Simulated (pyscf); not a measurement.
Optimised with ωB97X-D3(BJ)/def2-SVP in PySCF.

How much does it cost (ΔH, 298 K, ωB97M-D3(BJ)/def2-TZVP) to split F–CH(F)–O–SiH₂–O–SiH₃ (SMILES FC(F)O[SiH2]O[SiH3]) at its O–Si bond into •O–CH(F)–F + •H₂Si–O–SiH₃?

O–Si to •O–CH(F)–F + •H₂Si–O–SiH₃: 5.43 eV. The 7 functionals that were run give +4.97 (PBE) to +5.55 eV (M06-2X). Other isomers of •O–CH(F)–F, •H₂Si–O–SiH₃ were not searched in full and may lie lower.
